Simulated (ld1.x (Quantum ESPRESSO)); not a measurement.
## Debugging a pseudopotential input (Pu (Z = 94), ld1.x (Quantum ESPRESSO) 7.5)

Command:

```bash
ld1.x < Pu.in > Pu.out
```

Input:

```
&input
   title='Pu', zed=94., rel=1, dft='PW91', iswitch=3,
   config='[Rn] 5f6 6d0 7s2 7p0',
   nld=4, rlderiv=2.30, eminld=-6.0, emaxld=5.0, deld=0.02
 /
 &inputp
   pseudotype=2, zval=30.0, tm=.true., lloc=1,
   nlcc=.false.,
   file_pseudopw='Pu.UPF', file_wfcaegen='ae.wfc', file_wfcncgen='nc.wfc', file_beta='beta', file_chi='chi'
 /
4
6S  1  0   2.00   0.00  2.05  2.05  0.0
6D  3  2   0.00   0.00  0.95  0.95  0.0
5F  4  3   6.00   0.00  1.50  1.50  0.0
6P  2  1   6.00   0.00  2.10  2.10  0.0
 &test
   configts(1)='5f6 6s2 6p6 6d0 7s2 7p0'
 /
```

This is an input that runs to its end, with one change: valence charge typed as zval=30.0. The unchanged file is no sound one. Note: ghost state, extra bound levels that the all-electron valence spectrum of the same l lacks: d at -4.2 eV. A true bound ghost makes a file unfit for plane-wave use. The potential misses its own reference levels by up to 0.4 eV. The 6d radius (0.95 bohr) lies inside the outermost node of the all-electron wave (1.03 bohr), which a nodeless pseudo-wave cannot match soundly.

**Question.** How does the run end?

**Answer.** The program refuses the input: "ld1_readin: supplied ( 30.00) and calculated ( 16.00) valence charge do not match".

```
Program LD1 v.7.5

 %%%%%%%%%%%%%%%%%%%%%%%%%%%%%%%%%%%%%%%%%%%%%%%%%%%%%%%%%%%%%%%%%%%%%%%%%%%%%%
     Error in routine ld1_readin (1):
     supplied ( 30.00) and calculated ( 16.00) valence charge do not match
 %%%%%%%%%%%%%%%%%%%%%%%%%%%%%%%%%%%%%%%%%%%%%%%%%%%%%%%%%%%%%%%%%%%%%%%%%%%%%%

     stopping ...
```
